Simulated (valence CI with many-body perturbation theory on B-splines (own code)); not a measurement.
# Ts LXXXVI: electric-dipole lines

Computed by valence CI with perturbative core correlation (CI+MBPT): four valence electrons over a frozen Dirac-Fock core [Ar] 3d10, a basis of 11 s, 11 p, 9 d, 7 f, 5 g, 2 h, 1 i functions for each j, with the one-electron correlation potential Σ1, the two-electron term Σ2, the three-electron term Σ3, Breit, model QED; selected CI, second order for the rest (own B-spline code, finite nucleus).

The last digits are not significant, and no measured levels were compared; by estimate large intervals hold to a few tenths of a per cent, small ones and those within an open d or f shell to about a per cent. The start configuration was taken from a lighter ion of the sequence.

Lines 1 to 50 of 288 in falling wavelength, among levels below 3383.2 eV, chosen from the strongest by gf and those to the six lowest levels. Wavelengths and rates use the calculated energies. Electric multipoles are in the length gauge, E1 and E2 with the static RPA response of the core. Weak lines are less certain than strong ones. Lines between different terms over intervals too small for the method are left out, as are lines whose strength nearly cancels. The highest levels of a list are the least certain.

Levels are named by their leading jj configuration (3d3/2^4 stands for four electrons in 3d with j = 3/2), which in mixed levels can hold well under half, so a name can repeat and another be missing. Letters in brackets count levels of one name in rising energy.

```csv
λ vac (nm),Upper,Lower,A (s⁻¹),log gf,Branch %
6.773,(4s 4p1/2 4d3/2^2) J=3,(4s^2 4d3/2^2) J=2,3.17e+10,-0.82,0.1
6.365,(4s 4p1/2^2 4d3/2) J=2,(4s^2 4p1/2 4d3/2) J=1,3.42e+10,-0.98,14.7
6.363,(4s 4p1/2 4p3/2 4d3/2) J=4,(4s^2 4p3/2 4d3/2) J=3,3.80e+10,-0.68,14.3
6.231,(4p1/2^2 4p3/2 4d3/2) J=3,(4s 4p1/2 4p3/2 4d3/2) J=2 [d],2.49e+10,-0.99,0.1
5.902,(4s 4p1/2 4p3/2 4d5/2) J=5,(4s^2 4p3/2 4d5/2) J=4,4.98e+10,-0.54,90.3
5.888,(4s 4p1/2 4p3/2 4d3/2) J=2 [b],(4s^2 4p3/2 4d3/2) J=2,3.91e+10,-0.99,0.1
5.795,(4s 4p1/2 4p3/2^2) J=3,(4s^2 4p3/2^2) J=2,5.14e+10,-0.74,0.5
5.793,(4s 4p1/2 4p3/2 4d5/2) J=4 [c],(4s^2 4p3/2 4d5/2) J=3,3.96e+10,-0.75,0.1
5.789,(4s 4p1/2^2 4p3/2) J=2,(4s^2 4p1/2 4p3/2) J=2,4.55e+10,-0.94,47.4
5.788,(4s 4p1/2^2 4f5/2) J=3,(4s^2 4p1/2 4f5/2) J=2,6.41e+10,-0.65,3.0
5.767,(4s 4p1/2 4p3/2 4d3/2) J=3 [b],(4s^2 4p3/2 4d3/2) J=2,2.74e+10,-1.02,0.0
5.739,(4s 4p1/2^2 4d5/2) J=3,(4s^2 4p1/2 4d5/2) J=3,4.48e+10,-0.81,1.6
5.698,(4s 4p1/2 4p3/2 4d3/2) J=1 [c],(4s^2 4p3/2 4d3/2) J=1,6.03e+10,-1.06,0.1
5.698,(4s 4p1/2 4p3/2 4d5/2) J=3 [b],(4s^2 4p3/2 4d5/2) J=2,4.24e+10,-0.84,0.4
5.665,(4s 4p1/2^2 4d5/2) J=3,(4s^2 4p1/2 4d5/2) J=2,6.06e+10,-0.69,2.2
5.655,(4p1/2^2 4p3/2 4d3/2) J=2,(4s 4p1/2 4p3/2 4d3/2) J=3 [b],3.77e+10,-1.04,0.2
5.651,(4s 4p1/2 4p3/2 4d3/2) J=3 [c],(4s^2 4p3/2 4d3/2) J=3,6.45e+10,-0.67,0.1
5.651,(4s 4p1/2^2 4f7/2) J=4,(4s^2 4p1/2 4f7/2) J=4,5.01e+10,-0.67,5.6
5.640,(4s 4p1/2 4d3/2^2) J=2 [b],(4s^2 4d3/2^2) J=2,4.77e+10,-0.94,0.0
5.626,(4p1/2^2 4p3/2^2) J=2,(4s 4p1/2 4p3/2^2) J=2 [b],4.50e+10,-0.97,0.1
5.622,(4s 4p1/2^2 4f7/2) J=4,(4s^2 4p1/2 4f7/2) J=3,8.82e+10,-0.42,9.9
5.609,(4s 4p1/2^2 4p3/2) J=2,(4s^2 4p1/2 4p3/2) J=1,5.04e+10,-0.92,52.5
5.557,(4s 4p1/2 4p3/2 4d5/2) J=2 [c],(4s^2 4p3/2 4d5/2) J=1,6.20e+10,-0.84,0.2
5.546,(4s 4p1/2^2 4d3/2) J=1,(4s^2 4p1/2 4d3/2) J=2,9.87e+10,-0.86,47.3
5.543,(4p1/2^2 4p3/2 4d3/2) J=2,(4s 4p1/2 4p3/2 4d3/2) J=2 [b],5.36e+10,-0.91,0.3
5.531,(4p1/2^2 4p3/2 4d3/2) J=1,(4s 4p1/2 4p3/2 4d3/2) J=1 [c],7.72e+10,-0.97,0.3
5.528,(4s 4p1/2^2 4f5/2) J=2,(4s^2 4p1/2 4f5/2) J=3,1.03e+11,-0.63,4.2
5.520,(4s 4p1/2 4p3/2 4d5/2) J=2 [b],(4s^2 4p3/2 4d5/2) J=2,5.40e+10,-0.91,0.4
5.508,(4p1/2^2 4p3/2 4d3/2) J=3,(4s 4p1/2 4p3/2 4d3/2) J=3 [c],8.05e+10,-0.59,0.2
5.452,(4s 4p1/2^2 4f7/2) J=3,(4s^2 4p1/2 4f7/2) J=4,1.02e+11,-0.50,10.2
5.437,(4s 4p1/2^2 4f5/2) J=3,(4s^2 4p1/2 4f5/2) J=3,6.13e+10,-0.72,2.9
5.425,(4s 4p1/2^2 4f7/2) J=3,(4s^2 4p1/2 4f7/2) J=3,3.08e+10,-1.02,3.1
5.364,(4s 4p1/2^2 4d5/2) J=2,(4s^2 4p1/2 4d5/2) J=3,1.09e+11,-0.63,3.6
5.349,(4s 4p1/2^2 4d3/2) J=2,(4s^2 4p1/2 4d3/2) J=2,7.33e+10,-0.80,31.4
5.345,(4s 4p1/2 4p3/2 4d5/2) J=3 [d],(4s^2 4p3/2 4d5/2) J=3,6.29e+10,-0.72,0.2
5.305,(4s 4p1/2 4p3/2 4d5/2) J=4 [b],(4s^2 4p3/2 4d5/2) J=4,4.24e+10,-0.79,0.4
5.279,(4s 4p1/2 4p3/2 4d5/2) J=2 [d],(4s^2 4p3/2 4d5/2) J=3,8.23e+10,-0.76,0.2
5.177,(4s 4p1/2^2 4p3/2) J=1,(4s^2 4p1/2 4p3/2) J=2,1.32e+11,-0.80,0.4
5.168,(4s 4p1/2 4p3/2^2) J=2 [b],(4s^2 4p3/2^2) J=2,7.80e+10,-0.81,0.1
5.146,(4s 4p1/2 4p3/2 4d5/2) J=3 [c],(4s^2 4p3/2 4d5/2) J=4,8.15e+10,-0.64,0.2
5.058,(4s 4p1/2 4p3/2 4d5/2) J=4 [c],(4s^2 4p3/2 4d5/2) J=4,3.01e+10,-0.98,0.1
5.050,(4s 4p1/2 4p3/2 4d3/2) J=2 [d],(4s^2 4p3/2 4d3/2) J=3,8.89e+10,-0.77,0.1
5.033,(4p1/2^2 4p3/2^2) J=2,(4s 4p1/2 4p3/2^2) J=3,1.53e+11,-0.54,0.3
5.032,(4s 4p1/2^2 4p3/2) J=1,(4s^2 4p1/2 4p3/2) J=1,3.98e+10,-1.34,0.1
4.966,(4p1/2^2 4p3/2 4d3/2) J=3,(4s 4p1/2 4p3/2 4d3/2) J=4,1.70e+11,-0.36,0.4
4.894,(4p1/2^2 4p3/2 4d3/2) J=2,(4s 4p1/2 4p3/2 4d3/2) J=3 [a],1.14e+11,-0.69,0.6
4.577,(4p1/2^2 4p3/2 4d3/2) J=1,(4s 4p1/2 4p3/2 4d3/2) J=2 [a],1.07e+11,-0.99,0.4
4.247,(4s 4p1/2^2 4d3/2) J=1,(4s 4p1/2^2 4p3/2) J=1,8.02e+10,-1.19,38.4
4.131,(4s 4p1/2^2 4d3/2) J=2,(4s 4p1/2^2 4p3/2) J=1,1.72e+10,-1.66,7.4
4.102,(4s 4p1/2 4p3/2 4d3/2) J=2 [b],(4s 4p1/2 4p3/2^2) J=2 [b],7.47e+10,-1.03,0.2
```

The calculation behind this took 4.7 min of wall time on one thread of AMD EPYC 7R43 (Zen 3). The host was shared, so the time is rough.
